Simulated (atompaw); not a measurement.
PBE PAW (atompaw) dataset for cerium, scalar-relativistic all-electron reference.

| Property | Result |
| --- | --- |
| Element | cerium (Ce) |
| Generator | atompaw 4.2.0.5 |
| Type | PAW |
| Functional | PBE |
| Relativity | scalar-relativistic |
| Frozen core | [Xe] 4f1 |
| Valence charge | 3 |
| Reference configuration | 5d1 6s2 6p0 |
| Partial waves | 6s (bound); 6s channel at 2.45 Ry; 6p (bound, empty); 6p channel at 1.3 Ry; 5d (bound); 5d channel at 0.15 Ry |
| Local potential | troulliermartins scheme with l = 3 at 0.5 Ry, radius 2.05 bohr |
| Core correction | smooth core density matched at 2.35 bohr |
| Augmentation charge | sinc compensation charge, radius 2.40 bohr; PAW radius 3.00 bohr; waves and projectors: bloechl |

(1) Is a potential produced?

Answers

(1) No. atompaw 4.2.0.5 stopped with "atompaw: terminating projector 1000": the iteration for the Blöchl projector did not settle.

Cost: the atompaw run behind this lasted 10 s of wall time on one thread (processor not recorded).
